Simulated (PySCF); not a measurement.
**Mt⁷⁴⁺: ionisation energy**

Mt⁷⁴⁺ [Ar] 3d10 4s2 4p5 (2P) → Mt⁷⁵⁺ [Ar] 3d10 4s2 4p4 (3P), as a difference of total energies. Calculation: PySCF 2.14, in an uncontracted even-tempered set (17 s from 14 bohr⁻², ratio 2.5; 14 p from 18 bohr⁻², ratio 2.5; 7 d from 32 bohr⁻², ratio 2.5; 4 f from 87 bohr⁻², ratio 2.7; 4 g from 130 bohr⁻², ratio 2.7); the spin-free X2C one-electron Hamiltonian (Gaussian nucleus). Correlated levels: outer shells: [Ne] frozen; virtual orbitals above 40 to 60 times the deepest correlated orbital energy dropped. The calculations carry no spin-orbit coupling.

```csv
method,ionisation energy (eV)
UHF,6146.6
LDA,6149.7
PBE,6149.0
PBE0,6148.9
r2SCAN,6149.0
BLYP,6149.3
r2SCANh,6148.9
MP2 (outer shells),6148.4
SCS-MP2 (outer shells),6148.2
```

Spin-orbit coupling is strong in these open shells (close to jj coupling). The scalar numbers leave it out and a first-order estimate fails, so it can dominate the gap to the real levels.

Breit and QED terms and the two-electron picture change are absent.

For comparison: 5930 ± 90 eV (theoretical estimate listed by NIST; NIST Atomic Spectra Database, ionization energies).
